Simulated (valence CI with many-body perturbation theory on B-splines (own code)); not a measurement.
# Level structure of Lv⁸³⁺

Level of theory: configuration interaction combined with many-body perturbation theory (CI+MBPT): five valence electrons over a frozen Dirac-Fock core [Ar] 3d10, radial functions for each j: 9 s, 9 p, 8 d, 6 f, 3 g, 1 h, with the one-electron correlation potential Σ1, the two-electron term Σ2, the three-electron term Σ3, Breit, model QED; selected CI, second order for the rest (own B-spline code, finite nucleus).

The last digits are not significant, and no measured levels were compared; by estimate large intervals hold to a few tenths of a per cent, small ones and those within an open d or f shell to about a per cent. Among the levels kept, up to 620 cm⁻¹ of a level comes from second order outside the variational space, and about a tenth of that is noise between levels of different J, which matters for small intervals. The start configuration was taken from a lighter ion of the sequence.

Levels 1 to 45 of 63, with energies above the lowest level, (4s^2 4p1/2^2 4p3/2) J=3/2. "Leading %" is the weight of the configuration and term that name the level; weights of strongly mixed levels are sums over their largest components and can fall short. In the jj column 3d3/2^4 stands for four electrons in 3d with j = 3/2. Lifetimes count E1, E2, E3, M1 and M2 decay at the calculated energies, and are blank where another channel may lead or the interval is too uncertain; long ones can be off by a factor of two.

| No. | Configuration | Term | J | E (× 10³ cm⁻¹) | Leading % | Lifetime | Second component | g | Leading jj |
| --- | --- | --- | --- | --- | --- | --- | --- | --- | --- |
| 1 | 4s2.4p3 | 2P° | 3/2 | 0.00 | 50 |  | 28 % 4s2.4p3 2D° | 1.322 | 4s^2 4p1/2^2 4p3/2 (100 %) |
| 2 | 4s2.4p2.4d | 2D | 3/2 | 2543.7 | 44 | 11.7 ps | 32 % 4s2.4p2.4d 4F | 0.781 | 4s^2 4p1/2^2 4d3/2 (100 %) |
| 3 | 4s2.4p2.4d | 2D | 5/2 | 4292.2 | 37 | 371 fs | 18 % 4s2.4p2.4d 4D | 1.187 | 4s^2 4p1/2^2 4d5/2 (100 %) |
| 4 | 4s2.4p2.4f | 2F° | 5/2 | 6977.6 | 42 | 490 fs | 29 % 4s2.4p2.4f 4G° | 0.842 | 4s^2 4p1/2^2 4f5/2 (100 %) |
| 5 | 4s2.4p2.4f | 2F° | 7/2 | 7546.0 | 38 | 1.16 ps | 17 % 4s2.4p2.4f 4F° | 1.130 | 4s^2 4p1/2^2 4f7/2 (100 %) |
| 6 | 4s2.4p3 | 4S° | 3/2 | 9403.2 | 55 | 74.6 ps | 44 % 4s2.4p3 2D° | 1.453 | 4s^2 4p1/2 4p3/2^2 (100 %) |
| 7 | 4s2.4p3 | 2D° | 5/2 | 9474.3 | 100 | 38.8 ps |  | 1.183 | 4s^2 4p1/2 4p3/2^2 (100 %) |
| 8 | 4s2.4p3 | 2P° | 1/2 | 9581.2 | 100 | 101 ps |  | 0.641 | 4s^2 4p1/2 4p3/2^2 (100 %) |
| 9 | 4s.4p4 | 4P | 5/2 | 11198 | 66 | 118 fs | 31 % 4s.4p4 2D | 1.451 | 4s 4p1/2^2 4p3/2^2 (98 %) |
| 10 | 4s.4p4 | 2S | 1/2 | 11429 | 63 | 46.2 fs | 22 % 4s.4p4 4P | 1.990 | 4s 4p1/2^2 4p3/2^2 (95 %) |
| 11 | 4s.4p4 | 2P | 3/2 | 11440 | 49 | 24.6 fs | 31 % 4s.4p4 2D | 1.177 | 4s 4p1/2^2 4p3/2^2 (91 %) |
| 12 | 4s2.4p2.4d | 4F | 5/2 | 11922 | 46 | 15.2 ps | 44 % 4s2.4p2.4d 2F | 0.956 | 4s^2 4p1/2 4p3/2 4d3/2 (99 %) |
| 13 | 4s2.4p2.4d | 4F | 3/2 | 11940 | 40 | 294 fs | 26 % 4s2.4p2.4d 4D | 0.881 | 4s^2 4p1/2 4p3/2 4d3/2 (98 %) |
| 14 | 4s2.4p2.4d | 4D | 1/2 | 11941 | 80 | 15.0 ps | 13 % 4s2.4p2.4d 2P | 0.188 | 4s^2 4p1/2 4p3/2 4d3/2 (99 %) |
| 15 | 4s2.4p2.4d | 2G | 7/2 | 12003 | 57 | 41.1 ps | 25 % 4s2.4p2.4d 2F | 1.000 | 4s^2 4p1/2 4p3/2 4d3/2 (100 %) |
| 16 | 4s2.4p2.4d | 2D | 5/2 | 12231 | 38 | 14.6 fs | 24 % 4s2.4p2.4d 2F | 1.130 | 4s^2 4p1/2 4p3/2 4d3/2 (98 %) |
| 17 | 4s2.4p2.4d | 2D | 3/2 | 12266 | 37 | 9.91 fs | 26 % 4s2.4p2.4d 2P | 1.177 | 4s^2 4p1/2 4p3/2 4d3/2 (92 %) |
| 18 | 4s2.4p2.4d | 2P | 1/2 | 12278 | 40 | 12.6 fs | 32 % 4s2.4p2.4d 4P | 1.663 | 4s^2 4p1/2 4p3/2 4d3/2 (96 %) |
| 19 | 4s2.4p2.4d | 4D | 7/2 | 13551 | 49 | 80.2 ps | 35 % 4s2.4p2.4d 4F | 1.301 | 4s^2 4p1/2 4p3/2 4d5/2 (100 %) |
| 20 | 4s2.4p2.4d | 2G | 9/2 | 13635 | 66 | 223 ps | 34 % 4s2.4p2.4d 4F | 1.171 | 4s^2 4p1/2 4p3/2 4d5/2 (100 %) |
| 21 | 4s2.4p2.4d | 2P | 3/2 | 13663 | 48 | 499 fs | 22 % 4s2.4p2.4d 4P | 1.313 | 4s^2 4p1/2 4p3/2 4d5/2 (99 %) |
| 22 | 4s2.4p2.4d | 2F | 5/2 | 13692 | 39 | 523 fs | 27 % 4s2.4p2.4d 2D | 1.095 | 4s^2 4p1/2 4p3/2 4d5/2 (100 %) |
| 23 | 4s.4p3.4d | 4D° | 5/2 | 13713 | 29 | 2.92 ps | 16 % 4s.4p3.4d 6D° | 1.228 | 4s 4p1/2^2 4p3/2 4d3/2 (99 %) |
| 24 | 4s.4p3.4d | 4D° | 3/2 | 13720 | 30 | 541 fs | 18 % 4s.4p3.4d 6D° | 1.227 | 4s 4p1/2^2 4p3/2 4d3/2 (99 %) |
| 25 | 4s.4p3.4d | 4P° | 1/2 | 13728 | 48 | 5.06 ps | 23 % 4s.4p3.4d 6D° | 2.242 | 4s 4p1/2^2 4p3/2 4d3/2 (99 %) |
| 26 | 4s.4p3.4d | 2F° | 7/2 | 13799 | 28 | 3.33 ps | 22 % 4s.4p3.4d 4F° | 1.201 | 4s 4p1/2^2 4p3/2 4d3/2 (99 %) |
| 27 | 4s2.4p2.4d | 4P | 5/2 | 13819 | 43 | 186 fs | 35 % 4s2.4p2.4d 2D | 1.296 | 4s^2 4p1/2 4p3/2 4d5/2 (99 %) |
| 28 | 4s2.4p2.4d | 2F | 7/2 | 13851 | 69 | 215 fs | 18 % 4s2.4p2.4d 4F | 1.134 | 4s^2 4p1/2 4p3/2 4d5/2 (99 %) |
| 29 | 4s2.4p2.4d | 2D | 3/2 | 13891 | 60 | 320 fs | 23 % 4s2.4p2.4d 2P | 0.935 | 4s^2 4p1/2 4p3/2 4d5/2 (99 %) |
| 30 | 4s2.4p2.4d | 2P | 1/2 | 13904 | 55 | 271 fs | 38 % 4s2.4p2.4d 2S | 1.218 | 4s^2 4p1/2 4p3/2 4d5/2 (99 %) |
| 31 | 4s.4p3.4d | 2D° | 3/2 | 13935 | 35 | 44.9 fs | 14 % 4s.4p3.4d 4D° | 1.005 | 4s 4p1/2^2 4p3/2 4d3/2 (94 %) |
| 32 | 4s.4p3.4d | 2F° | 5/2 | 13991 | 36 | 23.6 fs | 20 % 4s.4p3.4d 4G° | 0.926 | 4s 4p1/2^2 4p3/2 4d3/2 (96 %) |
| 33 | 4s.4p3.4d | 4D° | 1/2 | 14008 | 44 | 28.7 fs | 31 % 4s.4p3.4d 2P° | 0.539 | 4s 4p1/2^2 4p3/2 4d3/2 (96 %) |
| 34 | 4s2.4p.4d2 | 4G° | 5/2 | 14523 | 48 | 37.5 fs | 36 % 4s2.4p.4d2 2F° | 0.756 | 4s^2 4p1/2 4d3/2^2 (96 %) |
| 35 | 4s2.4p.4d2 | 2P° | 1/2 | 14809 | 48 | 15.2 fs | 34 % 4s2.4p.4d2 4D° | 0.639 | 4s^2 4p1/2 4d3/2^2 (96 %) |
| 36 | 4s2.4p.4d2 | 2D° | 3/2 | 14875 | 41 | 8.00 fs | 30 % 4s2.4p.4d2 4F° | 0.804 | 4s^2 4p1/2 4d3/2^2 (94 %) |
| 37 | 4s.4p3.4d | 4F° | 9/2 | 15316 | 51 | 11.3 ps | 24 % 4s.4p3.4d 6D° | 1.322 | 4s 4p1/2^2 4p3/2 4d5/2 (99 %) |
| 38 | 4s.4p3.4d | 2D° | 5/2 | 15465 | 30 | 127 fs | 21 % 4s.4p3.4d 4D° | 1.355 | 4s 4p1/2^2 4p3/2 4d5/2 (98 %) |
| 39 | 4s.4p3.4d | 4D° | 7/2 | 15533 | 31 | 194 fs | 20 % 4s.4p3.4d 2F° | 1.252 | 4s 4p1/2^2 4p3/2 4d5/2 (97 %) |
| 40 | 4s.4p3.4d | 2D° | 3/2 | 15559 | 37 | 151 fs | 17 % 4s.4p3.4d 4D° | 1.106 | 4s 4p1/2^2 4p3/2 4d5/2 (97 %) |
| 41 | 4s.4p3.4d | 4D° | 7/2 | 15624 | 34 | 34.7 fs | 28 % 4s.4p3.4d 2F° | 1.213 | 4s 4p1/2^2 4p3/2 4d5/2 (94 %) |
| 42 | 4s.4p3.4d | 2P° | 1/2 | 15716 | 50 | 302 fs | 23 % 4s.4p3.4d 4D° | 0.741 | 4s 4p1/2^2 4p3/2 4d5/2 (98 %) |
| 43 | 4s.4p3.4d | 2P° | 3/2 | 15745 | 33 | 35.6 fs | 14 % 4s.4p3.4d 2D° | 1.323 | 4s 4p1/2^2 4p3/2 4d5/2 (94 %) |
| 44 | 4s.4p3.4d | 2D° | 5/2 | 15782 | 36 | 36.9 fs | 22 % 4s.4p3.4d 2F° | 1.106 | 4s 4p1/2^2 4p3/2 4d5/2 (94 %) |
| 45 | 4s2.4p.4d2 | 4G° | 7/2 | 16173 | 41 | 714 fs | 13 % 4s2.4p.4d2 2G° | 0.996 | 4s^2 4p1/2 4d3/2 4d5/2 (80 %) |

The ionisation energy to 4s2.4p2 3P_0 of the next ion comes out as 7243.3 eV. All 63 levels together are meant to be complete up to 16848 × 10³ cm⁻¹.

Run time: the calculation behind this took 3.7 min on one thread of Intel Xeon 6975P-C (Granite Rapids). The host was shared with other jobs.
